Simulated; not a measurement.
Reaction (cleavage of the Zn–P bond): `[CH3][Zn][PH2]` + H–F → `[CH3][Zn][F]` + PH₃

Calculated with an electronic-structure code (gas phase, PBE0-D4/def2-TZVP geometries, no zero-point term in ΔE). CBS: MP2 limit from def2 TZ/QZ plus the TZ coupled-cluster correction, frozen cores. This one scheme is used for every species. DFT in def2-TZVPP. HSE06 is defined as in plane-wave codes. Scalar relativity is left out up to krypton. Each species was taken in one conformer, which may not be the lowest.

```json
{"level": "HSE06", "ΔE (kcal/mol)": "-6.8"}
{"level": "HF/def2-QZVPP", "ΔE (kcal/mol)": "-13.9"}
```

(1) What does CCSD(T)/CBS give? (Estimate.)

Largest T1 diagnostic among the species: 0.016.

Answers

(1) The program gave: -8.2 kcal/mol. The listed levels differ from it by 1.4, -5.7 kcal/mol.

The D4 term adds +1.2 kcal/mol with B3LYP and +0.7 kcal/mol with PBE0; it sums over pairs of atoms, weighted by their polarisabilities, and B3LYP, whose exchange is more repulsive, gets the larger term. Leaving LDA and LC-ωPBE aside and taking each functional with its dispersion term where it has one, the values, not all of them listed here, spread over 5.3 kcal/mol, from CAM-B3LYP-D4 to HSE06-D4. LDA lies +1.7 kcal/mol from PBE without D4.

B3LYP here is the variant with VWN-RPA as its local correlation; programs differ in this.

Wall-clock times of runs on species here (2 to 8 atoms): CCSD(T)/def2-TZVPP single point (2 runs), 0.25 to 1 s each on 2 threads; PBE0-D4/def2-TZVP vibrational analysis (4 runs), 1.2 s to 2.2 min each on 2 to 4 threads. They ran on Arm Neoverse V1 or Intel Xeon 6975P-C (where recorded). Some hosts were shared with other jobs. The program was a development build.
